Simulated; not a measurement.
Molecule: hydrogen fluoride with 1 CH3OH, CH₅FO (charge 0, singlet). 
Geometry from a B3LYP-D3(BJ)/def2-TZVP optimisation:
SMILES: CO.F
```xyz
8

F      0.0272    -1.7417     0.8145
H     -0.2712    -0.9032     0.4831
C      0.5842     1.2305    -0.5789
O     -0.6190     0.5612    -0.1790
H      1.0934     0.6914    -1.3810
H      1.2289     1.2540     0.2963
H      0.3720     2.2536    -0.8952
H     -1.2218     0.5067    -0.9281
```

Basis-set convergence of Hartree-Fock and CCSD correlation energies (hartree) with the program. Cores are frozen in the correlated levels unless marked. No spin-orbit coupling. No relativistic terms.

```tsv
basis	functions	E(HF)	E(corr, CCSD)
aug-cc-pVDZ	114	-215.10643	-0.61354
aug-cc-pVTZ	253	___	___
```

Complete the blanks.


- aug-cc-pVTZ, E(HF): -215.16412
- aug-cc-pVTZ, E(corr, CCSD): -0.73976
